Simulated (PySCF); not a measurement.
## Vertical ionisation of several complexes

Computed with PySCF 2.14.0, PBE0, def2-SVP on the ligands and scalar-relativistic core potentials on the metal (def2; Stuttgart 1997 for actinides; CRENBL for Ra), no spin-orbit coupling, vacuum. One electron is taken off at the relaxed geometry; the lower of the one or two spin states computed is given. Charges are Mulliken's.

```csv
compound,state,point group,M–first ligand (Å),ionisation energy (eV),−ε(HOMO) (eV),state after,change of charge on M (e),spin on M after (e)
Tl(CH3)2I,singlet,Cs,2.182,8.55,6.49,doublet,0.08,-0.03
TaF4,doublet,D2d,1.870,9.18,6.70,singlet,0.53,0.00
YH3(H2O),singlet,C1,2.015,8.85,6.66,doublet,0.29,0.09
LrO(OH),singlet,Cs,1.847,8.59,6.58,doublet,0.62,0.01
Yb(SH)2,singlet,C2,2.614,8.10,6.05,doublet,0.30,0.14
```

Task: What follows for compound Pb(NH2)2, state singlet, point group C2, nearly planar, M–first ligand (Å) 2.139?

Result: ionisation energy (eV): 7.89, −ε(HOMO) (eV): 5.94, state after: doublet, change of charge on M (e): 0.31, spin on M after (e): -0.22.

One start shape was tried for each compound. Distances are means of the shortest metal–ligand contacts. Open shells may have lower solutions than those found. Not shown here to be minima: Tl(CH3)2I.

Timing: 20 timed runs behind this (inputs of 4 to 10 atoms) took 0.7 s to 3.4 min of wall time each (median 22 s), on 2 threads of various Arm Neoverse processors. The hosts were shared, so the times are rough.
